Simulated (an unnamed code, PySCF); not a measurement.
Al2(mu-NH2)2(H)4 (Al₂H₈N₂), SMILES [AlH2][NH2].[AlH2][NH2] (of the two monomers; the molecule is their bridged dimer), neutral, multiplicity 1. Atoms are numbered in the order given.

```xyz
12

Al     0.0000     1.4227    -0.0490
Al     0.0000    -1.4227    -0.0490
N     -1.3629     0.0000    -0.0489
H     -1.9748     0.0000     0.7682
H     -1.9751     0.0000    -0.8657
H      0.0000     2.1771    -1.4544
H      0.0000     2.1773     1.3563
N      1.3629     0.0000    -0.0489
H      1.9748     0.0000     0.7682
H      1.9751     0.0000    -0.8657
H      0.0000    -2.1771    -1.4544
H      0.0000    -2.1773     1.3563
```

Coordinates come from a PBE0-D3(BJ)/def2-SVP optimisation. The isomer is the one that the SMILES or the coordinates give; other isomers of the formula were not compared.

Two levels are set side by side: PBE-D3(BJ)/def2-SVP (unnamed code) and PBE0-D3(BJ)/def2-SVP (unnamed code). Each level has its own optimised geometry; the coordinates shown are those of the second. Frequencies come from the Hessian of PySCF at each geometry. Differences are taken from unrounded values.

| quantity | PBE0-D3(BJ) | PBE-D3(BJ) | PBE-D3(BJ) minus PBE0-D3(BJ) |
|---|---|---|---|
| mean bond length (Å) | 1.630 | 1.642 | 0.012 |
| bond Al1–Al2 (Å) | 2.845 | 2.870 | 0.024 |
| bond Al1–N3 (Å) | 1.970 | 1.985 | 0.015 |
| bond Al1–N8 (Å) | 1.970 | 1.985 | 0.015 |
| bond Al2–N3 (Å) | 1.970 | 1.985 | 0.015 |
| bond Al2–N8 (Å) | 1.970 | 1.985 | 0.015 |
| bond Al1–H6 (Å) | 1.595 | 1.604 | 0.009 |
| bond Al1–H7 (Å) | 1.595 | 1.604 | 0.009 |
| bond Al2–H11 (Å) | 1.595 | 1.604 | 0.009 |
| bond Al2–H12 (Å) | 1.595 | 1.604 | 0.009 |
| bond N3–H4 (Å) | 1.021 | 1.030 | 0.009 |
| bond N3–H5 (Å) | 1.021 | 1.030 | 0.009 |
| bond N8–H9 (Å) | 1.021 | 1.030 | 0.009 |
| bond N8–H10 (Å) | 1.021 | 1.030 | 0.009 |
| highest harmonic wavenumber (cm⁻¹) | 3617 | 3500 | -118 |
| mean harmonic wavenumber (cm⁻¹) | 1230 | 1191 | -39 |
| zero-point energy (kcal/mol) | 52.76 | 51.08 | -1.68 |

Exact exchange shortens and stiffens bonds; PBE has none. Differences between two approximate levels are no errors against the true value.
